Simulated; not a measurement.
Input (HF/6-31G*):

Input:
```yaml
crystal:
  periodic: [false, false, false]
  atoms:
    - {symbol: O, position_ang: [0.31323939, 0.30621206, 0.01167553]}
    - {symbol: H, position_ang: [-0.49552742, -0.18676891, -0.00546915]}
    - {symbol: H, position_ang: [1.00470306, -0.34054031, -0.02032645]}
    - {symbol: H, position_ang: [-3.01509074, -1.92238722, -0.06760863]}
basis:
  gaussian:
    orbitals: 6-31G*
hamiltonian:
  xc: {name: HF}
magnetization: {spin_polarized: true, initial_magnetization: 1}
phonons: {temperatures: {t_min: 298.15, t_max: 298.15, t_step: 100}}
```

Output:

```
Functional definition: HF
integrals: 0.00 GiB planned
236 factors; integrals over basis functions are off by at most 3.7e-4 eV
mean field: 0.04 GiB planned
mean field evaluation 1: about -2080.2115 eV, gradient 2.1e1 eV
mean field evaluation 2: about -2080.2110 eV, gradient 2.1e1 eV
mean field evaluation 4: about -2081.9013 eV, gradient 1.4e0 eV
mean field evaluation 8: about -2081.9180 eV, gradient 6.8e-2 eV
mean field -2081.91808597 eV, -76.5090784847 hartree, gradient 9.4e-6 eV, S^2 0.750000; 0 other end points of the search recorded, 0 dependent functions left out
the calculation of the forces begins
reference -2081.91808597 eV, -76.5090784847 hartree; 6, 5 occupied and 15, 16 virtual orbitals, 236 factors
these checks for a lower state are left out or cut short: stability, starts, cluster_reference, orbital_swaps, neighbouring_geometries, increment
integrals: 0.00 GiB planned
236 factors; integrals over basis functions are off by at most 3.8e-4 eV
mean field: 0.04 GiB planned
mean field evaluation 16: about -2081.9179 eV, gradient 2.4e-2 eV
mean field -2081.91792050 eV, -76.5090724038 hartree, gradient 7.0e-7 eV, S^2 0.750000; 0 other end points of the search recorded, 0 dependent functions left out
the calculation of the forces begins
reference -2081.91792050 eV, -76.5090724038 hartree; 6, 5 occupied and 15, 16 virtual orbitals, 236 factors
these checks for a lower state are left out or cut short: stability, starts, cluster_reference, orbital_swaps, neighbouring_geometries, increment
integrals: 0.00 GiB planned
236 factors; integrals over basis functions are off by at most 3.7e-4 eV
mean field: 0.04 GiB planned
mean field -2081.91792540 eV, -76.5090725837 hartree, gradient 7.0e-7 eV, S^2 0.750000; 0 other end points of the search recorded, 0 dependent functions left out
the calculation of the forces begins
reference -2081.91792540 eV, -76.5090725837 hartree; 6, 5 occupied and 15, 16 virtual orbitals, 236 factors
these checks for a lower state are left out or cut short: stability, starts, cluster_reference, orbital_swaps, neighbouring_geometries, increment
integrals: 0.00 GiB planned
236 factors; integrals over basis functions are off by at most 3.8e-4 eV
mean field: 0.04 GiB planned
mean field evaluation 32: about -2081.9180 eV, gradient 2.4e-2 eV
mean field -2081.91796709 eV, -76.5090741157 hartree, gradient 7.0e-7 eV, S^2 0.750000; 0 other end points of the search recorded, 0 dependent functions left out
the calculation of the forces begins
reference -2081.91796709 eV, -76.5090741157 hartree; 6, 5 occupied and 15, 16 virtual orbitals, 236 factors
these checks for a lower state are left out or cut short: stability, starts, cluster_reference, orbital_swaps, neighbouring_geometries, increment
integrals: 0.00 GiB planned
236 factors; integrals over basis functions are off by at most 3.7e-4 eV
mean field: 0.04 GiB planned
mean field -2081.91796717 eV, -76.5090741186 hartree, gradient 7.0e-7 eV, S^2 0.750000; 0 other end points of the search recorded, 0 dependent functions left out
the calculation of the forces begins
reference -2081.91796717 eV, -76.5090741186 hartree; 6, 5 occupied and 15, 16 virtual orbitals, 236 factors
these checks for a lower state are left out or cut short: stability, starts, cluster_reference, orbital_swaps, neighbouring_geometries, increment
integrals: 0.00 GiB planned
236 factors; integrals over basis functions are off by at most 3.7e-4 eV
mean field: 0.04 GiB planned
mean field -2081.91802766 eV, -76.5090763417 hartree, gradient 1.4e-6 eV, S^2 0.750000; 0 other end points of the search recorded, 0 dependent functions left out
the calculation of the forces begins
reference -2081.91802766 eV, -76.5090763417 hartree; 6, 5 occupied and 15, 16 virtual orbitals, 236 factors
these checks for a lower state are left out or cut short: stability, starts, cluster_reference, orbital_swaps, neighbouring_geometries, increment
integrals: 0.00 GiB planned
236 factors; integrals over basis functions are off by at most 3.7e-4 eV
mean field: 0.04 GiB planned
mean field -2081.91802544 eV, -76.5090762602 hartree, gradient 1.2e-6 eV, S^2 0.750000; 0 other end points of the search recorded, 0 dependent functions left out
the calculation of the forces begins
reference -2081.91802544 eV, -76.5090762602 hartree; 6, 5 occupied and 15, 16 virtual orbitals, 236 factors
these checks for a lower state are left out or cut short: stability, starts, cluster_reference, orbital_swaps, neighbouring_geometries, increment
integrals: 0.00 GiB planned
236 factors; integrals over basis functions are off by at most 3.7e-4 eV
mean field: 0.04 GiB planned
mean field -2081.91801519 eV, -76.5090758835 hartree, gradient 1.7e-6 eV, S^2 0.750000; 0 other end points of the search recorded, 0 dependent functions left out
the calculation of the forces begins
reference -2081.91801519 eV, -76.5090758835 hartree; 6, 5 occupied and 15, 16 virtual orbitals, 236 factors
these checks for a lower state are left out or cut short: stability, starts, cluster_reference, orbital_swaps, neighbouring_geometries, increment
integrals: 0.00 GiB planned
236 factors; integrals over basis functions are off by at most 3.8e-4 eV
mean field: 0.04 GiB planned
mean field evaluation 64: about -2081.9184 eV, gradient 7.9e-2 eV
mean field -2081.91801185 eV, -76.5090757607 hartree, gradient 1.4e-6 eV, S^2 0.750000; 0 other end points of the search recorded, 0 dependent functions left out
the calculation of the forces begins
reference -2081.91801185 eV, -76.5090757607 hartree; 6, 5 occupied and 15, 16 virtual orbitals, 236 factors
these checks for a lower state are left out or cut short: stability, starts, cluster_reference, orbital_swaps, neighbouring_geometries, increment
integrals: 0.00 GiB planned
236 factors; integrals over basis functions are off by at most 3.7e-4 eV
mean field: 0.04 GiB planned
mean field -2081.91799564 eV, -76.5090751652 hartree, gradient 1.1e-6 eV, S^2 0.750000; 0 other end points of the search recorded, 0 dependent functions left out
the calculation of the forces begins
reference -2081.91799564 eV, -76.5090751652 hartree; 6, 5 occupied and 15, 16 virtual orbitals, 236 factors
these checks for a lower state are left out or cut short: stability, starts, cluster_reference, orbital_swaps, neighbouring_geometries, increment
integrals: 0.00 GiB planned
236 factors; integrals over basis functions are off by at most 3.7e-4 eV
mean field: 0.04 GiB planned
mean field -2081.91799273 eV, -76.5090750580 hartree, gradient 8.6e-7 eV, S^2 0.750000; 0 other end points of the search recorded, 0 dependent functions left out
the calculation of the forces begins
reference -2081.91799273 eV, -76.5090750580 hartree; 6, 5 occupied and 15, 16 virtual orbitals, 236 factors
these checks for a lower state are left out or cut short: stability, starts, cluster_reference, orbital_swaps, neighbouring_geometries, increment
integrals: 0.00 GiB planned
236 factors; integrals over basis functions are off by at most 3.7e-4 eV
mean field: 0.04 GiB planned
mean field -2081.91802825 eV, -76.5090763634 hartree, gradient 1.0e-6 eV, S^2 0.750000; 0 other end points of the search recorded, 0 dependent functions left out
the calculation of the forces begins
reference -2081.91802825 eV, -76.5090763634 hartree; 6, 5 occupied and 15, 16 virtual orbitals, 236 factors
these checks for a lower state are left out or cut short: stability, starts, cluster_reference, orbital_swaps, neighbouring_geometries, increment
integrals: 0.00 GiB planned
236 factors; integrals over basis functions are off by at most 3.7e-4 eV
mean field: 0.04 GiB planned
mean field -2081.91803126 eV, -76.5090764741 hartree, gradient 1.3e-6 eV, S^2 0.750000; 0 other end points of the search recorded, 0 dependent functions left out
the calculation of the forces begins
reference -2081.91803126 eV, -76.5090764741 hartree; 6, 5 occupied and 15, 16 virtual orbitals, 236 factors
these checks for a lower state are left out or cut short: stability, starts, cluster_reference, orbital_swaps, neighbouring_geometries, increment
integrals: 0.00 GiB planned
236 factors; integrals over basis functions are off by at most 3.7e-4 eV
mean field: 0.04 GiB planned
mean field evaluation 96: about -2081.9185 eV, gradient 2.4e-2 eV
mean field -2081.91808587 eV, -76.5090784808 hartree, gradient 2.9e-6 eV, S^2 0.750000; 0 other end points of the search recorded, 0 dependent functions left out
the calculation of the forces begins
reference -2081.91808587 eV, -76.5090784808 hartree; 6, 5 occupied and 15, 16 virtual orbitals, 236 factors
these checks for a lower state are left out or cut short: stability, starts, cluster_reference, orbital_swaps, neighbouring_geometries, increment
integrals: 0.00 GiB planned
236 factors; integrals over basis functions are off by at most 3.7e-4 eV
mean field: 0.04 GiB planned
mean field -2081.91808605 eV, -76.5090784875 hartree, gradient 7.4e-7 eV, S^2 0.750000; 0 other end points of the search recorded, 0 dependent functions left out
the calculation of the forces begins
reference -2081.91808605 eV, -76.5090784875 hartree; 6, 5 occupied and 15, 16 virtual orbitals, 236 factors
these checks for a lower state are left out or cut short: stability, starts, cluster_reference, orbital_swaps, neighbouring_geometries, increment
integrals: 0.00 GiB planned
236 factors; integrals over basis functions are off by at most 3.7e-4 eV
mean field: 0.04 GiB planned
mean field -2081.91808583 eV, -76.5090784795 hartree, gradient 8.3e-7 eV, S^2 0.750000; 0 other end points of the search recorded, 0 dependent functions left out
the calculation of the forces begins
reference -2081.91808583 eV, -76.5090784795 hartree; 6, 5 occupied and 15, 16 virtual orbitals, 236 factors
these checks for a lower state are left out or cut short: stability, starts, cluster_reference, orbital_swaps, neighbouring_geometries, increment
integrals: 0.00 GiB planned
236 factors; integrals over basis functions are off by at most 3.7e-4 eV
mean field: 0.04 GiB planned
mean field -2081.91808608 eV, -76.5090784887 hartree, gradient 7.9e-7 eV, S^2 0.750000; 0 other end points of the search recorded, 0 dependent functions left out
the calculation of the forces begins
reference -2081.91808608 eV, -76.5090784887 hartree; 6, 5 occupied and 15, 16 virtual orbitals, 236 factors
WARN: phonons: 3 modes above zero are rigid motions of the cell's bodies and no vibrations …
Total energy: -2081.91808597 eV, -76.5090784847 hartree
Atom 0 at     0.313239     0.306212     0.011676 Å, force    -0.000068    -0.001066    -0.000046 eV/Å
Atom 1 at    -0.495527    -0.186769    -0.005469 Å, force     0.000979     0.000443     0.000014 eV/Å
Atom 2 at     1.004703    -0.340540    -0.020326 Å, force    -0.000839     0.000659     0.000033 eV/Å
Atom 3 at    -3.015091    -1.922387    -0.067609 Å, force    -0.000071    -0.000036    -0.000001 eV/Å
Dipole moment:    -0.050419    -0.457355    -0.019704 e Å
Vibrations: 35.16 48.21 67.80 1826.56 4070.21 4188.34 cm⁻¹, zero-point energy 0.634569 eV
```

The blocks after the first are displaced geometries, from whose forces the wavenumbers follow.
